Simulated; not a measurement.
## Which is lower?

The two ends of one reaction step of CH₃F₄Si, doublet (PBE0-D4/def2-TZVP).

A:

```json
{"atom": "F1", "x (Å)": "1.4389", "y (Å)": "-0.7329", "z (Å)": "-0.8391"}
{"atom": "Si2", "x (Å)": "-0.0577", "y (Å)": "-1.0736", "z (Å)": "-1.1304"}
{"atom": "F3", "x (Å)": "-0.1165", "y (Å)": "-2.1499", "z (Å)": "-2.2636"}
{"atom": "F4", "x (Å)": "-0.7375", "y (Å)": "-1.6555", "z (Å)": "0.1502"}
{"atom": "F5", "x (Å)": "-0.8178", "y (Å)": "0.2037", "z (Å)": "-1.6115"}
{"atom": "C6", "x (Å)": "0.0720", "y (Å)": "1.3413", "z (Å)": "1.4123"}
{"atom": "H7", "x (Å)": "-0.4959", "y (Å)": "2.0374", "z (Å)": "0.8123"}
{"atom": "H8", "x (Å)": "-0.4371", "y (Å)": "0.6795", "z (Å)": "2.0979"}
{"atom": "H9", "x (Å)": "1.1516", "y (Å)": "1.3500", "z (Å)": "1.3720"}
```

B:

F1  (1.202, 0.386, 0.350)
Si2  (-0.056, -1.325, -1.394)
F3  (-0.547, -2.375, -2.478)
F4  (-0.662, -1.795, -0.006)
F5  (-0.746, 0.056, -1.761)
C6  (0.358, 1.125, 1.170)
H7  (-0.287, 1.739, 0.540)
H8  (-0.239, 0.434, 1.766)
H9  (0.975, 1.754, 1.814)
(Å)

Computed with an electronic-structure code (basis: def2-TZVPP); correlated methods freeze the cores; orbitals are unrestricted. B3LYP uses VWN-RPA correlation.

Problem. Which structure is lower at CCSD(T), and by how much? (An estimate is asked for; the value comes from the calculation.)

Solution. By the calculation: A, by 210.7 kJ/mol (electronic energy, against the other). By their contacts, A is a complex of SiF₄ ([F][Si]([F])([F])[F]) + CH₃ and B is a complex of SiF₃ ([F][Si]([F])[F]) + CH₃F ([CH3][F]).

All methods give the same order:

| method | E(B) − E(A) (kJ/mol) |
| --- | --- |
| SPW92 | 156.9 |
| PBE-D4 | 167.9 |
| BLYP-D4 | 177.5 |
| r2SCAN-D4 | 203.6 |
| B97M-V | 211.9 |
| PBE0-D4 | 188.1 |
| B3LYP-D4 | 192.4 |
| r2SCAN0-D4 | 212.8 |
| BHLYP-D4 | 213.6 |
| CAM-B3LYP-D4 | 196.1 |
| wB97X-V | 193.4 |
| wB97M-V | 202.2 |
| B2PLYP | 201.3 |
| PBE-QIDH | 205.5 |
| RPA on PBE | 196.3 |
| HF | 236.9 |
| MP2 | 208.4 |
| CCSD | 216.4 |
| CCSD(T) | 210.7 |

T1 diagnostic: at most 0.013. ⟨S²⟩ of the unrestricted Hartree–Fock references: 0.75 to 0.76 (a pure state has 0.75).

Labels in which every atom is bracketed show which atoms are joined, not bond orders.

For scale, one of the runs: CCSD(T)/def2-TZVPP, 239 basis functions, launched by `dft run in.yaml --threads 4 --pin off --events-out ev --progress --plain --max-ram 46080MiB --backend cuda --devices 0, --max-vram 37GiB`. Hardware: 4 CPU threads of an AMD EPYC 7R13 and a share of one NVIDIA H100, shared host. Wall time 10 s; peak host memory 0.85 GiB.
